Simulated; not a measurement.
Two isomers of C3H9NSi: A = `CC([SiH3])C=N`, B = `C/N=C(\C)[SiH3]`.

Isolated molecules relaxed with PBE0-D4/def2-TZVP; ΔE leaves out vibrations. CBS: MP2 limit from def2 TZ/QZ plus the TZ coupled-cluster correction, frozen cores. DFT in def2-TZVPP. B3LYP here is the variant with VWN-RPA as its local correlation; programs differ in this. Each species was taken in one conformer, which may not be the lowest.

A:

Z-matrix (Å, degrees):
```
C
C 1 1.529
H 1 1.093 2 111.2
H 1 1.094 2 111.1 3 -119.8
H 1 1.092 2 111.4 3 120.4
Si 2 1.897 1 110.8 3 -177.6
C 2 1.495 1 112.2 3 61.1
H 2 1.097 1 110.3 3 -60.2
H 6 1.487 2 109.5 1 -65.0
H 6 1.485 2 110.2 1 174.6
H 6 1.488 2 109.1 1 54.2
N 7 1.265 2 128.7 1 -139.8
H 7 1.097 2 114.7 1 41.6
H 12 1.023 7 110.8 2 1.4
```

B:

Z-matrix (Å, degrees):
```
C
N 1 1.447
H 1 1.097 2 111.6
H 1 1.090 2 109.4 3 119.8
H 1 1.097 2 111.9 3 -120.0
C 2 1.273 1 118.7 3 61.8
Si 6 1.887 2 116.0 1 -180.0
C 6 1.506 2 124.5 1 0.0
H 7 1.490 6 109.2 2 -121.8
H 7 1.490 6 109.2 2 121.5
H 7 1.480 6 110.6 2 -0.1
H 8 1.095 6 110.7 2 60.0
H 8 1.095 6 110.7 2 -58.5
H 8 1.091 6 112.1 2 -179.3
```

(1) Which isomer does CCSD(T)/CBS put lower? Give the gap. (Best estimate.)

(2) Give E(B) − E(A) in kcal/mol with HF/def2-TZVPP, CCSD(T)/def2-TZVPP, MP2/def2-TZVPP, B3LYP-D4, B2PLYP, r2SCAN-D4, PBE-D4. (Estimate.)

Largest T1 diagnostic: 0.012.

## Answers

(1) The program gave: A, by 7.4 kcal/mol.

(2) The calculation gave: HF/def2-TZVPP 7.3, CCSD(T)/def2-TZVPP 7.6, MP2/def2-TZVPP 8.0, B3LYP-D4 6.1, B2PLYP 6.6, r2SCAN-D4 6.7, PBE-D4 6.2. None reverses the order clearly.

From PBE to PBE0 (25 % exact exchange), in def2-TZVPP and without D4, E(B) − E(A) moves by +0.9 kcal/mol.

Wall times of runs on species here (14 atoms): PBE-D4/def2-TZVPP single point (2 runs), 3.1 to 3.5 s each; PBE0-D4/def2-TZVPP single point (2 runs), 3.5 to 3.6 s each; B3LYP-D4/def2-TZVPP single point (2 runs), 6 s each; r2SCAN-D4/def2-TZVPP single point (2 runs), 6 to 6.5 s each; PBE0-D4/def2-TZVP relaxation (2 runs), 36 to 54 s each; CCSD(T)/def2-TZVPP single point (2 runs), 4.3 to 4.8 min each. They ran on 4 threads of Arm Neoverse V1. The hosts were shared with other jobs. The program was a development build.
